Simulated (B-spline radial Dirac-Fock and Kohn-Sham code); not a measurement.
Cm⁴⁶⁺: scattering cross sections and density moments

System: the Cm⁴⁶⁺ ion, configuration [Kr] 4d10 4f4.

Calculated with a B-spline atomic structure program, using configuration-average Dirac-Fock orbitals.

| Item | Value |
| --- | --- |
| Sum of ⟨r⟩ | 9.443 bohr |
| Sum of ⟨r²⟩ | 2.660 bohr² |
| Sum of ⟨1/r⟩ | 775.16 per bohr |
| Langevin diamagnetic susceptibility | -2.11 × 10⁻⁶ cm³/mol |
| Lamb shielding (α²/3)Σ⟨1/r⟩ | 13760 ppm |

Coherent scattering is the Thomson cross section weighted by f₀², without anomalous dispersion; incoherent scattering is Klein-Nishina weighted by S. The Lamb formula is the non-relativistic shielding expression. Electron correlation is left out. A dash stands where the photon energy is too low for the impulse approximation behind that column.

```
hν (keV)  coherent (b)  incoherent (b)  incoherent per electron (b)
       1          1659               –                            –
       5          1563               –                            –
  8.0478          1424               –                            –
 17.4793         920.3           5.717                        0.114
      30         519.2           9.985                        0.200
      50         272.2           14.07                        0.281
     500         5.616           13.67                        0.273
    1000         1.503           10.32                        0.206
```

Incoherent scattering overtakes coherent scattering between 50 and 500 keV.
